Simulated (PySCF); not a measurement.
Someone meant to run PySCF with B3LYP/cc-pVDZ, IEF-PCM(water) on OSi, charge -1, doublet, at a GFN2-xTB geometry (a state made from the parent by changing its charge; the spin is typed, not shown lowest).

PySCF was given this input:
```python
from pyscf import gto, scf, dft, solvent

mol = gto.Mole()
mol.atom = '''
    Si   -0.00000000   -0.00000000   -0.57598092
    O     0.00000000    0.00000000    1.00796660
'''
mol.basis = 'cc-pvdz'
mol.charge = -1
mol.spin = 1
mol.verbose = 4
mol.build()

mf = dft.UKS(mol)
mf.xc = 'b3lyp'
mf.PCM()
mf.kernel()
```

The log (banner, timings and long lists left out):

```
PySCF version 2.14.0

[INPUT] verbose = 4
[INPUT] num. atoms = 2
[INPUT] num. electrons = 23
[INPUT] charge = -1
[INPUT] spin (= nelec alpha-beta = 2S) = 1
[INPUT] symmetry False subgroup None
[INPUT] Mole.unit = angstrom
[INPUT] Symbol           X                Y                Z      unit          X                Y                Z       unit  Magmom
[INPUT]  1 Si     0.000000000000   0.000000000000  -0.575980920000 AA    0.000000000000   0.000000000000  -1.088446191775 Bohr   0.0
[INPUT]  2 O      0.000000000000   0.000000000000   1.007966600000 AA    0.000000000000   0.000000000000   1.904780816709 Bohr   0.0

nuclear repulsion = 37.4178101702763
number of shells = 10
number of NR pGTOs = 67
number of NR cGTOs = 32
basis = cc-pvdz
ecp = {}

******** <class 'pyscf.dft.uks.UKS'> ********
method = UKS
initial guess = minao
damping factor = 0
level_shift factor = 0
DIIS = <class 'pyscf.scf.diis.CDIIS'>
diis_start_cycle = 1
diis_space = 8
diis_damp = 0
SCF conv_tol = 1e-09
SCF conv_tol_grad = None
SCF max_cycles = 50
direct_scf = True
direct_scf_tol = 1e-13
number electrons alpha = 12  beta = 11
XC library pyscf.dft.libxc version 7.1.2
    S. Lehtola, C. Steigemann, M. J. T. Oliveira, and M. A. L. Marques,  SoftwareX 7, 1–5 (2018)
XC functionals = b3lyp
    P. J. Stephens, F. J. Devlin, C. F. Chabalowski, and M. J. Frisch,  J. Phys. Chem. 98, 11623 (1994)
radial grids:
    Treutler-Ahlrichs [JCP 102, 346 (1995); DOI:10.1063/1.469408] (M4) radial grids

becke partition: Becke, JCP 88, 2547 (1988); DOI:10.1063/1.454033
pruning grids: <function nwchem_prune>
grids dens level: 3
symmetrized grids: False
atomic radii adjust function: <function treutler_atomic_radii_adjust>
small_rho_cutoff = 0
Set gradient conv threshold to 3.16228e-05
tot grids = 33264
init E= -364.678540772791

cycle= 1 E= -364.43223056507  delta_E= 0.246  |g|= 0.783  |ddm|= 1.08
cycle= 2 E= -361.665618342212  delta_E= 2.77  |g|= 2.15  |ddm|= 1.97
cycle= 3 E= -364.697781277928  delta_E= -3.03  |g|= 0.123  |ddm|= 1.71
cycle= 4 E= -364.709003495086  delta_E= -0.0112  |g|= 0.0784  |ddm|= 0.286
cycle= 5 E= -364.712547648676  delta_E= -0.00354  |g|= 0.0262  |ddm|= 0.0834
cycle= 6 E= -364.71283006031  delta_E= -0.000282  |g|= 0.011  |ddm|= 0.0139
cycle= 7 E= -364.712886921253  delta_E= -5.69e-05  |g|= 0.000512  |ddm|= 0.00779
cycle= 8 E= -364.712887274979  delta_E= -3.54e-07  |g|= 0.000245  |ddm|= 0.000936
cycle= 9 E= -364.712887447689  delta_E= -1.73e-07  |g|= 7.74e-05  |ddm|= 0.000758
cycle= 10 E= -364.712887484551  delta_E= -3.69e-08  |g|= 2.02e-05  |ddm|= 0.000488
cycle= 11 E= -364.712887486133  delta_E= -1.58e-09  |g|= 4.35e-06  |ddm|= 9.77e-05
cycle= 12 E= -364.712887486195  delta_E= -6.16e-11  |g|= 2.24e-06  |ddm|= 2.01e-05
Extra cycle  E= -364.712887486181  delta_E= 1.38e-11  |g|= 6.07e-06  |ddm|= 5.27e-06
converged SCF energy = -364.712887486181  <S^2> = 0.75305947  2S+1 = 2.0030571
```

Question: Find the mistake and give the fix.

Answer: mf.PCM() returns a new object, which wasn't kept. The run ends without an error, but with the wrong result: -364.71289 Eh against -364.81409 Eh for the correct input (63.5 kcal/mol). Mend: mf = mf.PCM().
```diff
 mf.xc = 'b3lyp'
-mf.PCM()
+mf = mf.PCM()
+mf.with_solvent.method = 'IEF-PCM'
+mf.with_solvent.eps = 78.3553
 mf.kernel()
```
